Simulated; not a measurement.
The fermium ion Fm93+, 7 electrons, occupied as [He] 2s2 2p3.

Calculated with a radial shooting solver on a logarithmic mesh with Libxc functionals: non-relativistic Kohn-Sham, LB94 model potential, spin-polarised, spherical densities, point nucleus; open shells are filled with parallel spins first (spin-orbit coupling, left out, can overturn this in heavy ions); relativity is left out, which matters for an element this heavy.

Energy parts (eV):
| part | energy |
|---|---|
| kinetic | 430423.37 |
| electron-nucleus | -872469.47 |
| Hartree | 15002.17 |
(The LB94 potential has no energy functional, so no total or exchange-correlation energy is given.)

Orbitals (lengths in bohr, moments of r in powers of bohr; <r^-3> diverges for s and p1/2; r(90%) holds 90 % of the orbital's charge):
orbital  occ.  eigenvalue (eV)  r(90%)      <r^2>  <r^-3>
1s down     1        -131096.7  0.0268  0.0003033       -
1s up       1        -131071.6  0.0268  0.0003036       -
2s up       1        -31357.05  0.0937   0.004413       -
2s down     1        -31226.65  0.0938   0.004427       -
2p up       3        -31005.14  0.0827   0.003202   38690
2p down     0        -30878.61  0.0828   0.003207   38770

The highest occupied level is 2p up at -31005 eV. Spin moment in Bohr magnetons: 3. For comparison, the ionisation energy in NIST's Atomic Spectra Database is 31800 eV (theoretical). In exact Kohn-Sham theory the highest level is minus the ionisation energy, but local and semilocal functionals leave it too shallow, through self-interaction and a potential that decays too fast; potentials with the right tail come closer. The density falls to 0.001 e/bohr^3 at r = 0.24 bohr.

Run time: the run behind this took 0.06 s on one thread (processor not recorded).
